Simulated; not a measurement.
All-electron atom: Cu3+ in [Ar] 3d7.75 4s0.25 (fractional occupations, a model configuration).

Calculated with a radial shooting solver on a logarithmic mesh with Libxc functionals: non-relativistic Kohn-Sham, SCAN, spin-polarised, spherical densities, point nucleus; open shells are filled with parallel spins first; meta-GGA in the generalised Kohn-Sham scheme.

Energy parts (eV):
total: -44573.790
kinetic: 44544.147
electron-nucleus: -105452.489
Hartree: 18128.928
exchange-correlation: -1794.376

Orbitals (lengths in bohr, moments of r in powers of bohr):
orbital,occ.,eigenvalue (eV),<r>
1s up,1,-8822.914,0.05292
1s down,1,-8822.881,0.05292
2s up,1,-1101.960,0.2384
2s down,1,-1099.829,0.2381
2p up,3,-970.0824,0.2079
2p down,3,-968.5135,0.2076
3s up,1,-165.1667,0.7115
3s down,1,-161.5320,0.7139
3p up,3,-123.2845,0.7360
3p down,3,-119.6321,0.7397
3d up,5,-53.1180,0.8333
3d down,2.75,-49.4616,0.8489
4s up,0.25,-34.7165,2.063

The highest occupied level is 4s up at -34.716 eV. The density falls to 0.001 e/bohr^3 at r = 2.84 bohr.

Empty levels of this run are not shown, since the potential may be unsettled where no density lies.

The run behind this took 0.14 s on one thread (processor not recorded).
